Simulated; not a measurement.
```yaml
crystal:
  periodic: [false, false, false]
  atoms:
    - {symbol: Hg, position_ang: [-0.564366, 1.992493, 1.534753]}
    - {symbol: Hg, position_ang: [0.134267, -1.272571, -0.506175]}
    - {symbol: Hg, position_ang: [0.366894, 1.839226, -1.614472]}
    - {symbol: Hg, position_ang: [0.836681, -4.323505, -1.170896]}
    - {symbol: Se, position_ang: [0.165618, -0.326777, -2.825740]}
    - {symbol: Se, position_ang: [0.170674, -1.564793, 1.985035]}
    - {symbol: Se, position_ang: [-1.561431, -0.052183, 2.563219]}
    - {symbol: Se, position_ang: [0.451653, 3.708110, 0.034286]}
basis:
  gaussian: {orbitals: def2-TZVP}
magnetization: {spin_polarized: true, initial_magnetization: 2}
hamiltonian: {xc: pbe0, dispersion: d4}
scf: {omitted_lower_state_checks: [starts]}
output: {orbitals: {seedname: orbitals}}
```

```sh
$ dft run in.yaml --threads 4 --pin off --events-out ev --progress --plain --max-ram 6963MiB
```

(1) Does this run fit into the memory that it is given?

## Answers

(1) No. It has 364 basis functions, and the program plans for 8 GiB where 7 GiB are given.

The PBE0-D4/def2-TZVP single point behind this (8 atoms in its input) lasted 5.5 s of wall time on 4 threads of Arm Neoverse V1. The host was shared with other jobs. The program was a development build.
